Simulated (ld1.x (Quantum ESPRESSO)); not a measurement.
## Building the RRKJ potential for dysprosium (LDA (PZ), non-relativistic).

Dy (Z = 66), norm-conserving RRKJ (Kleinman–Bylander form), made with ld1.x (Quantum ESPRESSO) 7.5 (LDA (PZ), non-relativistic). Core [Xe] 4f9, reference 5d1 6s1 6p0 (charge +1). Waves: 6s (bound): rc 3.30 bohr; 6p (bound, empty): rc 3.80 bohr; 5d (bound): rc 2.00 bohr. Local part: all-electron potential smoothed inside 3.45 bohr (lloc = -2). Core correction: none. rho0 = 0.01.

All-electron outer shells of the reference configuration (LDA (PZ), non-relativistic, ld1.x):

```json
{"shell": "4f", "level (eV)": "-20.42", "outermost node (bohr)": "–", "outermost maximum (bohr)": "0.52"}
{"shell": "5d", "level (eV)": "-9.19", "outermost node (bohr)": "0.76", "outermost maximum (bohr)": "1.84"}
{"shell": "6s", "level (eV)": "-9.09", "outermost node (bohr)": "1.65", "outermost maximum (bohr)": "3.31"}
{"shell": "6p", "level (eV)": "-5.96", "outermost node (bohr)": "1.89", "outermost maximum (bohr)": "4.05"}
```

Does this generation succeed?

No. ld1.x (Quantum ESPRESSO) 7.5 stopped with "compute_chi: n is too large": the Bessel-function wave could not be built (negative determinant in compute_phi), and the routine for χ then failed on it.

The calculation behind this lasted 0.06 s of wall time on one thread (processor not recorded).
